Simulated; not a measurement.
Values are calculated unless marked as measured or tabulated.
Pd4+, 42 electrons, occupied as [Kr] 4d6 (the NIST ground configuration).

Level of theory: Dirac Kohn-Sham, PW91, spin-unpolarised, spherical densities, point nucleus; open shells are shared between the two j in proportion to 2j + 1 (a radial shooting solver on a logarithmic mesh with Libxc functionals).

Energy parts (hartree):
part                        energy
total                  -5043.55925
kinetic                 5268.45708
electron-nucleus      -12134.61723
Hartree                 1965.65722
exchange-correlation    -143.05632

Orbitals (lengths in bohr, moments of r in powers of bohr; <r^-3> diverges for s and p1/2; r(90%) holds 90 % of the orbital's charge):
orbital,occ.,eigenvalue (hartree),r(90%),<r>,<r^-3>,<r^2>,small-component weight
1s1/2,2,-889.9103,0.0571,0.03185,-,0.001371,2.83e-02
2s1/2,2,-131.7935,0.214,0.1380,-,0.02250,5.91e-03
2p1/2,2,-122.4157,0.192,0.1171,-,0.01685,5.92e-03
2p3/2,4,-116.5554,0.198,0.1221,3253,0.01818,5.69e-03
3s1/2,2,-25.55754,0.559,0.3790,-,0.1645,1.65e-03
3p1/2,2,-21.85671,0.560,0.3711,-,0.1602,1.59e-03
3p3/2,4,-20.83453,0.575,0.3819,576.6,0.1695,1.53e-03
3d3/2,4,-14.28118,0.564,0.3554,87.85,0.1508,1.42e-03
3d5/2,6,-14.07724,0.569,0.3589,82.91,0.1536,1.40e-03
4s1/2,2,-5.25984,1.35,0.9320,-,0.9819,4.21e-04
4p1/2,2,-4.09526,1.46,0.9938,-,1.126,3.70e-04
4p3/2,4,-3.92228,1.50,1.021,97.78,1.189,3.54e-04
4d3/2,2.4,-2.12082,1.90,1.244,10.16,1.810,2.40e-04
4d5/2,3.6,-2.09776,1.92,1.255,9.538,1.842,2.36e-04
5s1/2,0,-1.54355,3.20,2.246,-,5.627,9.19e-05
5p1/2,0,-1.25194,3.57,2.515,-,7.055,7.53e-05
5p3/2,0,-1.22431,3.64,2.566,15.77,7.340,7.31e-05

The highest occupied level is 4d5/2 at -57.083 eV. For comparison, the ionisation energy in NIST's Atomic Spectra Database is 61 eV (theoretical). In exact Kohn-Sham theory the highest level is minus the ionisation energy, but local and semilocal functionals leave it too shallow, through self-interaction and a potential that decays too fast; potentials with the right tail come closer. Summed over all electrons, <r^2> = 22.95 bohr^2, which gives a Langevin (diamagnetic) susceptibility term of -18.2 x 10^-6 cm^3/mol.

Beside tabulated values, note that spin-unpolarised runs miss the spin-polarisation part of the exchange energy of open shells.

Timing: the run behind this took 0.12 s of wall time on one thread (processor not recorded).
